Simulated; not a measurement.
Consider the formal exchange of groups at the Si–C bond: `FC[SiH2][ZnH]` + `[CH3][AlH2]` → `[AlH2][SiH2][ZnH]` + `CCF`.

Program: an electronic-structure code. Geometries: PBE0-D4/def2-TZVP. ΔE: electronic, gas phase. CBS: MP2 limit from def2 TZ/QZ plus the TZ coupled-cluster correction, frozen cores. This one scheme is used for every species. DFT in def2-TZVPP. B3LYP here is the variant with VWN-RPA as its local correlation; programs differ in this. HSE06 is defined as in plane-wave codes. Scalar relativity is left out up to krypton. Each species was taken in one conformer, which may not be the lowest.

`FC[SiH2][ZnH]`:

Cartesian coordinates in Å:
```
F 1.095 0.368 1.621
C -0.256 0.405 1.268
Si -0.527 -0.520 -0.380
Zn 1.201 0.047 -1.920
H -0.552 1.455 1.182
H -0.826 -0.040 2.089
H -1.898 -0.145 -0.842
H -0.566 -1.984 -0.094
H 2.329 0.413 -2.926
```

`[CH3][AlH2]`:

Z-matrix (Å, degrees):
```
C
Al 1 1.950
H 1 1.093 2 112.5
H 1 1.093 2 112.6 3 123.1
H 1 1.097 2 109.5 3 -118.4
H 2 1.590 1 120.6 3 29.8
H 2 1.590 1 120.6 3 -151.5
```

`[AlH2][SiH2][ZnH]`:

```xyz
8

Al    0.623    1.014    1.399
Si   -0.380    0.360   -0.717
Zn   -0.367   -1.998   -1.028
H    -0.256    1.077    2.723
H     2.187    1.283    1.505
H     0.348    0.981   -1.866
H    -1.800    0.825   -0.796
H    -0.354   -3.543   -1.219
```

`CCF`:

```xyz
8

C     0.224    0.587    0.445
C    -0.167   -0.538   -0.474
F    -1.154   -1.312    0.115
H     1.003    1.194   -0.023
H     0.612    0.199    1.389
H    -0.632    1.229    0.656
H     0.681   -1.196   -0.687
H    -0.566   -0.163   -1.421
```

| level | ΔE (kJ/mol) |
| --- | --- |
| B3LYP | -15.5 |
| HSE06 | -27.5 |

What does CCSD(T)/CBS give? (Estimate.)

Computed: -17.8 kJ/mol. The listed levels differ from it by 2.3, -9.7 kJ/mol.

Largest T1 diagnostic among the species: 0.015.

Leaving LDA and LC-ωPBE aside and taking each functional with its dispersion term where it has one, the values, not all of them listed here, spread over 19.8 kJ/mol, from HSE06-D4 to ωB97M-V. At CCSD(T), def2-SVP lies −15.4 kJ/mol from the extrapolated value and def2-TZVPP −2.3 kJ/mol.

CCSD(T)/CBS has its own doubt, a few kJ/mol, so smaller differences from it don't rank the levels.

Wall times of runs on species here (7 to 9 atoms): CCSD(T)/def2-SVP single point (2 runs), 0.55 to 0.85 s each on 2 threads; PBE0-D4/def2-TZVPP single point (4 runs), 1.2 to 2.7 s each on 2 to 4 threads; LC-wPBE/def2-TZVPP single point (2 runs), 2.1 to 2.9 s each on 4 threads; CCSD(T)/def2-TZVPP single point (2 runs), 6 to 9.5 s each on 2 threads; wB97M-V/def2-TZVPP single point (4 runs), 3.9 to 11 s each on 2 to 4 threads; PBE0-D4/def2-TZVP vibrational analysis (4 runs), 30 to 93 s each on 2 to 4 threads. They ran on Arm Neoverse V2 or virtual AMD Turin (where recorded). Some hosts were shared, and the program was a development build.
